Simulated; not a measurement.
Two isomers of C3H7FGe: A = `C=[C](C)[GeH2][F]`, B = `C/[C]([GeH3])=C\F`.

Program: an electronic-structure code. Geometries: PBE0-D4/def2-TZVP. ΔE: electronic, gas phase. CBS: MP2 limit from def2 TZ/QZ plus the TZ coupled-cluster correction, frozen cores. DFT in def2-TZVPP. B3LYP here is the variant with VWN-RPA as its local correlation; programs differ in this. For Ge outer-core shells are correlated without core-valence functions, which leaves a few kJ/mol of doubt a bond. Scalar relativity is left out up to krypton. One conformer a species, not always the lowest.

**Question.** Which is lower in electronic energy at CCSD(T)/CBS, and by how much? (An estimate is asked.)

**Answer.** The program gave: A, by 129.9 kJ/mol.

**Question.** Give E(B) − E(A) in kJ/mol with B3LYP, MP2/def2-TZVPP, CCSD(T)/def2-TZVPP, B2PLYP, HF/def2-TZVPP, ωB97M-V, CCSD/def2-TZVPP. (An estimate is asked.)

**Answer.** Computed: B3LYP 124.3, MP2/def2-TZVPP 135.4, CCSD(T)/def2-TZVPP 128.2, B2PLYP 129.5, HF/def2-TZVPP 136.7, ωB97M-V 124.3, CCSD/def2-TZVPP 129.9. None reverses the order clearly.

Largest T1 diagnostic: 0.012.

From PBE to PBE0 (25 % exact exchange), in def2-TZVPP and without D4, E(B) − E(A) moves by +4.2 kJ/mol.

Wall-clock times of runs on species here (12 atoms): PBE0-D4/def2-TZVPP single point (2 runs), 3.7 to 4 s each; CCSD(T)/def2-TZVPP single point (2 runs), 5.8 to 6.5 min each. They ran on 4 threads of Arm Neoverse V1. The hosts were shared with other jobs. The program was a development build.
